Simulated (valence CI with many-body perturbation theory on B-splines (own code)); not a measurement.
# E1 transitions of Ac58+

Calculated by configuration interaction combined with many-body perturbation theory (CI+MBPT): three valence electrons over a frozen Dirac-Fock core [Ar] 3d10, radial functions for each j: 11 s, 11 p, 10 d, 8 f, 5 g, 2 h, with the one-electron correlation potential Σ1, the two-electron term Σ2, the three-electron term Σ3, Breit, model QED; selected CI, second order for the rest, scaled by the run's own slope (own B-spline code, finite nucleus).

The last digits are not significant, and no measured levels were compared; by estimate large intervals hold to a few tenths of a per cent, small ones and those within an open d or f shell to about a per cent.

Lines 51 to 100 of 561 in falling wavelength, among levels below 104.86 Ry, chosen from the strongest by gf and those to the six lowest levels. Wavelengths and rates use the calculated energies. Electric multipoles are in the length gauge, E1 and E2 with the static RPA response of the core. Weak lines are less certain than strong ones. Lines between different terms over intervals too small for the method are left out, as are lines whose strength nearly cancels. The highest levels of a list are the least certain.

Levels are named by their leading jj configuration (3d3/2^4 stands for four electrons in 3d with j = 3/2), which in mixed levels can hold well under half, so a name can repeat and another be missing. Letters in brackets count levels of one name in rising energy.

| λ vac (nm) | Upper | Lower | A (s⁻¹) | log gf | Branch % |
| --- | --- | --- | --- | --- | --- |
| 8.302 | (4p1/2 4d3/2 4d5/2) J=7/2 [b] | (4s 4d3/2 4d5/2) J=9/2 | 6.04e+10 | -0.30 | 1.6 |
| 8.300 | (4p1/2 4p3/2 4f7/2) J=5/2 [a] | (4s 4p3/2 4f7/2) J=7/2 [a] | 4.25e+10 | -0.58 | 1.8 |
| 8.171 | (4p1/2 4p3/2 4d5/2) J=7/2 [a] | (4s 4p3/2 4d5/2) J=9/2 | 7.24e+10 | -0.24 | 3.3 |
| 8.151 | (4p1/2 4p3/2 4f7/2) J=11/2 | (4s 4p3/2 4f7/2) J=11/2 | 4.39e+10 | -0.28 | 2.7 |
| 8.134 | (4p1/2 4p3/2^2) J=3/2 | (4s 4p3/2^2) J=5/2 | 7.51e+10 | -0.53 | 1.7 |
| 8.131 | (4p1/2 4p3/2 4d5/2) J=5/2 [b] | (4s 4p3/2 4d5/2) J=7/2 [a] | 4.13e+10 | -0.61 | 1.3 |
| 8.113 | (4p1/2^2 4p3/2) J=3/2 | (4s 4p1/2 4p3/2) J=5/2 | 1.04e+11 | -0.39 | 7.5 |
| 8.049 | (4p1/2 4p3/2^2) J=5/2 | (4s 4p3/2^2) J=5/2 | 4.71e+10 | -0.56 | 1.6 |
| 7.945 | (4p1/2 4p3/2 4d5/2) J=9/2 | (4s 4p3/2 4d5/2) J=9/2 | 4.61e+10 | -0.36 | 3.3 |
| 7.911 | (4p1/2 4p3/2 4d3/2) J=5/2 [b] | (4s 4p3/2 4d3/2) J=7/2 | 7.98e+10 | -0.35 | 1.3 |
| 7.550 | (4p1/2^2 4p3/2) J=3/2 | (4s 4p1/2 4p3/2) J=3/2 [a] | 2.67e+10 | -1.04 | 1.9 |
| 6.912 | (4s 4p1/2 4d3/2) J=3/2 [a] | (4s 4p1/2 4p3/2) J=3/2 [b] | 3.00e+10 | -1.07 | 18.2 |
| 6.527 | (4s 4p1/2 4d3/2) J=5/2 | (4s 4p1/2 4p3/2) J=3/2 [b] | 5.88e+09 | -1.65 | 8.2 |
| 6.370 | (4s 4p1/2 4d3/2) J=3/2 [a] | (4s 4p1/2 4p3/2) J=5/2 | 9.99e+09 | -1.61 | 6.1 |
| 6.113 | (4p1/2 4d3/2 4d5/2) J=9/2 | (4p1/2 4p3/2 4d5/2) J=9/2 | 6.73e+10 | -0.42 | 13.5 |
| 6.041 | (4s 4p1/2 4d3/2) J=5/2 | (4s 4p1/2 4p3/2) J=5/2 | 4.17e+10 | -0.86 | 58.4 |
| 6.017 | (4s 4p1/2 4d3/2) J=3/2 [a] | (4s 4p1/2 4p3/2) J=3/2 [a] | 1.11e+10 | -1.62 | 6.7 |
| 5.994 | (4s 4p1/2 4d3/2) J=1/2 | (4s 4p1/2 4p3/2) J=3/2 [b] | 4.21e+09 | -2.34 | 0.1 |
| 5.914 | (4s 4p1/2 4d3/2) J=3/2 [b] | (4s 4p1/2 4p3/2) J=3/2 [b] | 1.17e+10 | -1.61 | 0.2 |
| 5.723 | (4s 4p1/2 4d3/2) J=5/2 | (4s 4p1/2 4p3/2) J=3/2 [a] | 1.70e+09 | -2.30 | 2.4 |
| 5.720 | (4s^2 4d3/2) J=3/2 | (4s^2 4p3/2) J=3/2 | 2.01e+10 | -1.40 | 0.4 |
| 5.512 | (4s 4p1/2 4d3/2) J=3/2 [b] | (4s 4p1/2 4p3/2) J=5/2 | 1.39e+09 | -2.60 | 0.0 |
| 5.387 | (4s 4p3/2 4f7/2) J=3/2 | (4s 4p3/2 4d5/2) J=1/2 | 1.50e+11 | -0.58 | 15.2 |
| 5.369 | (4s 4p3/2 4f7/2) J=7/2 [a] | (4s 4p3/2 4d5/2) J=7/2 [a] | 7.73e+10 | -0.57 | 13.7 |
| 5.347 | (4s 4d3/2 4f7/2) J=7/2 [b] | (4s 4d3/2 4d5/2) J=5/2 [c] | 9.66e+10 | -0.48 | 2.3 |
| 5.314 | (4p1/2 4p3/2 4f7/2) J=5/2 [b] | (4p1/2 4p3/2 4d5/2) J=3/2 [b] | 9.31e+10 | -0.63 | 4.1 |
| 5.309 | (4s 4p1/2 4d3/2) J=1/2 | (4s 4p1/2 4p3/2) J=3/2 [a] | 1.29e+10 | -1.96 | 0.3 |
| 5.286 | (4s 4d3/2 4f7/2) J=3/2 | (4s 4d3/2 4d5/2) J=1/2 | 2.10e+11 | -0.45 | 4.8 |
| 5.275 | (4s 4p3/2 4f7/2) J=5/2 [c] | (4s 4p3/2 4d5/2) J=3/2 [b] | 8.85e+10 | -0.65 | 2.9 |
| 5.255 | (4s 4d3/2 4f7/2) J=7/2 [b] | (4s 4d3/2 4d5/2) J=5/2 [b] | 7.85e+10 | -0.59 | 1.8 |
| 5.254 | (4s 4p1/2 4f7/2) J=5/2 | (4s 4p1/2 4d5/2) J=3/2 | 3.53e+11 | -0.06 | 71.9 |
| 5.246 | (4s 4p1/2 4d3/2) J=3/2 [b] | (4s 4p1/2 4p3/2) J=3/2 [a] | 2.93e+10 | -1.32 | 0.6 |
| 5.245 | (4s 4p1/2 4f7/2) J=7/2 [b] | (4s 4p1/2 4d5/2) J=5/2 [b] | 2.77e+11 | -0.04 | 74.0 |
| 5.206 | (4s 4p3/2 4f7/2) J=7/2 [a] | (4s 4p3/2 4d5/2) J=5/2 [a] | 1.94e+11 | -0.20 | 34.4 |
| 5.180 | (4s^2 4f7/2) J=7/2 | (4s^2 4d5/2) J=5/2 | 3.53e+11 | 0.06 | 98.2 |
| 5.174 | (4s 4d3/2 4f7/2) J=7/2 [b] | (4s 4d3/2 4d5/2) J=7/2 [b] | 7.79e+10 | -0.60 | 1.8 |
| 5.169 | (4s 4p3/2 4f7/2) J=5/2 [b] | (4s 4p3/2 4d5/2) J=3/2 [a] | 1.63e+11 | -0.41 | 8.1 |
| 5.161 | (4p1/2^2 4f7/2) J=7/2 | (4p1/2^2 4d5/2) J=5/2 | 2.77e+11 | -0.05 | 56.6 |
| 5.158 | (4s 4p1/2 4f7/2) J=7/2 [a] | (4s 4p1/2 4d5/2) J=5/2 [a] | 3.27e+11 | 0.02 | 96.2 |
| 5.143 | (4s 4p1/2 4f7/2) J=9/2 | (4s 4p1/2 4d5/2) J=7/2 | 2.71e+11 | 0.03 | 87.0 |
| 5.142 | (4s 4p3/2 4f7/2) J=7/2 [b] | (4s 4p3/2 4d5/2) J=7/2 [b] | 7.18e+10 | -0.64 | 2.4 |
| 5.141 | (4s 4d3/2 4f7/2) J=5/2 [a] | (4s 4d3/2 4d5/2) J=3/2 [a] | 2.64e+11 | -0.20 | 7.1 |
| 5.141 | (4s 4d3/2 4f7/2) J=7/2 [a] | (4s 4d3/2 4d5/2) J=5/2 [a] | 2.19e+11 | -0.16 | 6.2 |
| 5.136 | (4p1/2 4p3/2 4f7/2) J=7/2 [b] | (4p1/2 4p3/2 4d5/2) J=5/2 [a] | 2.02e+11 | -0.19 | 10.7 |
| 5.130 | (4s 4d3/2 4f7/2) J=9/2 [b] | (4s 4d3/2 4d5/2) J=7/2 [b] | 2.27e+11 | -0.05 | 6.6 |
| 5.121 | (4s 4p3/2 4f7/2) J=9/2 [b] | (4s 4p3/2 4d5/2) J=7/2 [b] | 1.81e+11 | -0.15 | 6.4 |
| 5.121 | (4s 4d3/2 4f7/2) J=5/2 [b] | (4s 4p3/2 4f5/2) J=3/2 [a] | 1.28e+11 | -0.52 | 2.9 |
| 5.115 | (4p1/2 4p3/2 4f7/2) J=5/2 [a] | (4p1/2 4p3/2 4d5/2) J=3/2 [a] | 3.30e+11 | -0.11 | 14.3 |
| 5.088 | (4s 4d3/2 4f7/2) J=9/2 [a] | (4s 4d3/2 4d5/2) J=7/2 [a] | 2.44e+11 | -0.02 | 6.6 |
| 5.070 | (4s 4d3/2 4f7/2) J=11/2 | (4s 4d3/2 4d5/2) J=9/2 | 2.22e+11 | 0.01 | 6.7 |

A run of the calculation behind this took 1.7 min of wall time on one thread of Arm Neoverse V1. The host was shared with other jobs, which can slow a run.
